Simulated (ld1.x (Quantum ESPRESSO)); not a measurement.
Pseudopotential generation for Bk (Z = 97): PAW, PBE, scalar-relativistic.

* Element: Bk (Z = 97)
* Generator: ld1.x (Quantum ESPRESSO) 7.5
* Type: PAW
* Functional: PBE
* Relativity: scalar-relativistic
* Frozen core: [Xe] 4f14 5d10
* Valence charge: 19
* Reference configuration: 5f9 6s2 6p6 6d0 7s1 7p1
* Partial waves: 6s (bound): rcut 1.75, rcutus 2.20 bohr; 7s (bound): rcut 1.75, rcutus 2.20 bohr; 6p (bound): rcut 2.20, rcutus 2.65 bohr; 7p (bound): rcut 2.20, rcutus 2.65 bohr; 6d (bound, empty): rcut 3.30, rcutus 4.50 bohr; 6d channel at 2.05 Ry: rcut 3.30, rcutus 4.50 bohr; 5f (bound): rcut 1.00, rcutus 1.15 bohr; 5f channel at 2.05 Ry: rcut 1.00, rcutus 1.15 bohr
* Local potential: all-electron potential smoothed inside 1.25 bohr (lloc = -1)
* Core correction: Bessel-smoothed model core inside 0.60 bohr
* Augmentation charge: PSQ, inside the norm-conserving radii

All-electron outer shells of the reference configuration (PBE, scalar-relativistic, ld1.x):

```
shell  level (eV)  outermost node (bohr)  outermost maximum (bohr)
   5p     -254.06                   0.37                      0.64
   5d     -123.10                   0.39                      0.71
   6s      -56.24                   0.70                      1.21
   6p      -25.51                   0.80                      1.47
   5f       -5.31                   0.39                      0.89
   7s       -5.00                   1.59                      3.24
   6d       -2.12                   0.96                      2.31
   7p       -1.66                   2.07                      4.95
```

(1) What does a ghost test show?

(2) Is the overlap operator S = 1 + Σ q|β⟩⟨β| positive definite (Bessel basis up to 400 Ry)?

## Answers

(1) Ghost state, extra bound levels that the all-electron valence spectrum of the same l lacks: s at -107.5 eV (p not tested). A true bound ghost makes a file unfit for plane-wave use. The logarithmic derivative shows an extra or strongly shifted pseudo pole above the reference energy (d near 0.53 Ry).

(2) No: its lowest eigenvalue is -0.341, in the p channel, so the generalised eigenproblem breaks down once the basis is large enough.

Its largest configuration-test error is -1729 meV (5f7 6s2 6p6 6d0 7s0 7p0), which is poor. 1 of 7 tests not solved or not reliable.

Its overlap operator is not positive definite in a basis up to 400 Ry (lowest eigenvalue p -0.34), so the file is unfit for use: the generalised eigenproblem breaks down once the basis is large enough, and its test numbers describe a broken file.

The run behind this took 3.8 s on one thread (processor not recorded).
